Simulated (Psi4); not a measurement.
C2H10GaOP, singlet, at a GFN2-xTB geometry (such geometries of metal compounds can be far from the true shape); HF/6-311G** (Psi4).

The Psi4 input:
```
memory 2 GB

molecule mol {
0 1
Ga   -0.341686    0.295478    0.428431
C    -0.126955    2.238420   -0.150077
H     0.844406    2.639423    0.142210
H    -0.893367    2.878668    0.292289
H    -0.217355    2.313062   -1.236572
C     0.272045   -0.615268    2.145992
H     1.234533   -0.229826    2.484461
H     0.371305   -1.690724    1.979241
H    -0.444447   -0.469483    2.957446
O    -1.458256   -0.649123   -0.552163
H    -2.380341   -0.860149   -0.645981
P     1.259271   -0.941019   -1.394080
H     0.633578   -0.688767   -2.599610
H     0.855295   -2.260989   -1.340061
H     2.495107   -1.221690   -1.961761
}

set {
  basis 6-311g**
  reference rhf
}

energy('scf')
print_variables()
```

Question: Predict the main parts of the log of this Psi4 run.

Answer: 
```
   => Loading Basis Set <=

    Name: 6-311G**
    Role: ORBITAL
    Keyword: BASIS

         ---------------------------------------------------------
                                   SCF
               by Justin Turney, Rob Parrish, Andy Simmonett
                          and Daniel G. A. Smith
                              RHF Reference
         ---------------------------------------------------------

  ==> Geometry <==

    Molecular point group: c1
    Full point group: C1

    Geometry (in Angstrom), charge = 0, multiplicity = 1:

       Center              X                  Y                   Z               Mass
    ------------   -----------------  -----------------  -----------------  -----------------
         GA          -0.317602405030     0.290630586999     0.418153429344    68.925573500000
         C           -0.102871405030     2.233572586999    -0.160354570656    12.000000000000
         H            0.868489594970     2.634575586999     0.131932429344     1.007825032230
         H           -0.869283405030     2.873820586999     0.282011429344     1.007825032230
         H           -0.193271405030     2.308214586999    -1.246849570656     1.007825032230
         C            0.296128594970    -0.620115413001     2.135714429344    12.000000000000
         H            1.258616594970    -0.234673413001     2.474183429344     1.007825032230
         H            0.395388594970    -1.695571413001     1.968963429344     1.007825032230
         H           -0.420363405030    -0.474330413001     2.947168429344     1.007825032230
         O           -1.434172405030    -0.653970413001    -0.562440570656    15.994914619570
         H           -2.356257405030    -0.864996413001    -0.656258570656     1.007825032230
         P            1.283354594970    -0.945866413001    -1.404357570656    30.973761998420
         H            0.657661594970    -0.693614413001    -2.609887570656     1.007825032230
         H            0.879378594970    -2.265836413001    -1.350338570656     1.007825032230
         H            2.519190594970    -1.226537413001    -1.972038570656     1.007825032230

  Running in c1 symmetry.

  Rotational constants: A =      0.08942  B =      0.05640  C =      0.05003 [cm^-1]
  Rotational constants: A =   2680.86543  B =   1690.86100  C =   1499.75645 [MHz]
  Nuclear repulsion =  469.495884847235743

  Charge       = 0
  Multiplicity = 1
  Electrons    = 76
  Nalpha       = 38
  Nbeta        = 38

  ==> Algorithm <==

[...]
   @DF-RHF iter   1: -2418.46364680177794   -3.12393e+00   1.77755e-02 DIIS/ADIIS
   @DF-RHF iter   2: -2404.02118602832252    1.44425e+01   4.55261e-02 DIIS/ADIIS
   @DF-RHF iter   3: -2420.36283374577170   -1.63416e+01   3.05832e-03 DIIS/ADIIS
   @DF-RHF iter   4: -2420.42215515130101   -5.93214e-02   4.80753e-04 DIIS/ADIIS
   @DF-RHF iter   5: -2420.42695172993899   -4.79658e-03   1.32695e-04 DIIS/ADIIS
   @DF-RHF iter   6: -2420.42739799249011   -4.46263e-04   6.21063e-05 DIIS
   @DF-RHF iter   7: -2420.42746434014862   -6.63477e-05   2.03574e-05 DIIS
   @DF-RHF iter   8: -2420.42747275027841   -8.41013e-06   3.48625e-06 DIIS
   @DF-RHF iter   9: -2420.42747326484050   -5.14562e-07   9.93311e-07 DIIS
  Energy and wave function converged.

  ==> Post-Iterations <==

    Orbital Energies [Eh]
    ---------------------

    Doubly Occupied:

[...]
    Virtual:

[...]
    Final Occupation by Irrep:
              A
    DOCC [    38 ]
    NA   [    38 ]
    NB   [    38 ]

  @DF-RHF Final Energy: -2420.42747326484050

   => Energetics <=

    Nuclear Repulsion Energy =            469.4958848472357431
    One-Electron Energy =               -4307.0798887506880419
    Two-Electron Energy =                1417.1565306386119119
    Total Energy =                      -2420.4274732648405006

Computation Completed

Properties will be evaluated at   0.000000,   0.000000,   0.000000 [a0]

Properties computed using the SCF density matrix

 Multipole Moments:

 ------------------------------------------------------------------------------------
     Multipole            Electronic (a.u.)      Nuclear  (a.u.)        Total (a.u.)
 ------------------------------------------------------------------------------------

 L = 1.  Multiply by 2.5417464519 to convert [e a0] to [Debye]
 Dipole X            :         -3.2242119            3.4588757            0.2346639
 Dipole Y            :          0.4427764           -0.6962080           -0.2534316
 Dipole Z            :          1.1242457           -1.4760393           -0.3517936
 Magnitude           :                                                    0.4930045

 ------------------------------------------------------------------------------------

  Variable Map:
  ----------------------------------------------------------------------------
[...]
  Array Variable Map:
  ----------------------------------------------------------------------------
[...]
[...]
```
